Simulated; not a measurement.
Computed with an electronic-structure code on PBE0-D4/def2-TZVP structures; ΔE is electronic, products minus reactants. CCSD(T)/CBS is the MP2 limit (def2-TZVPP, def2-QZVPP) plus CCSD(T) − MP2 in def2-TZVPP, frozen cores. DFT in def2-TZVPP. B3LYP here is the variant with VWN-RPA as its local correlation; programs differ in this. For Ga outer-core shells are correlated without core-valence functions, which leaves a few kJ/mol of doubt a bond. Scalar relativity is left out up to krypton. Each species was taken in one conformer, which may not be the lowest.

`[SiH3][NH][GaH][SiH3]` + `CCF` → `[F][GaH][SiH3]` + `CCN[SiH3]`  (formal exchange of groups at a Ga–N bond)

(1) Is it downhill or uphill in electronic energy at CCSD(T)/CBS, and by how much? (An estimate is asked.)

(2) What do these levels give: r2SCAN-D4, PBE0-D4, ωB97M-V, B2PLYP, B3LYP, HF/def2-TZVPP, MP2/def2-TZVPP, SCS-MP2/def2-TZVPP, CCSD/def2-TZVPP, CCSD(T)/def2-TZVPP, HF/CBS(def2), MP2/CBS(def2)? (Best estimate.)

Largest T1 diagnostic among the species: 0.014.

## Answers

(1) The program gave: Downhill: ΔE = -33.7 kJ/mol.

(2) Computed: r2SCAN-D4 -37.3, PBE0-D4 -38.1, ωB97M-V -39.8, B2PLYP -39.5, B3LYP -40.5, HF/def2-TZVPP -40.6, MP2/def2-TZVPP -38.8, SCS-MP2/def2-TZVPP -38.7, CCSD/def2-TZVPP -35.8, CCSD(T)/def2-TZVPP -34.5, HF/CBS(def2) -42.9, MP2/CBS(def2) -38.1 kJ/mol.

Wall times of runs on species here (7 to 13 atoms): PBE0-D4/def2-TZVPP single point (4 runs), 1.5 to 10 s each; CCSD(T)/def2-TZVPP single point (4 runs), 9.5 s to 4.5 min each. They ran on 2 to 4 threads of AMD EPYC or Arm Neoverse V1 (where recorded). Some hosts were shared, so the times are rough. The program was a development build.
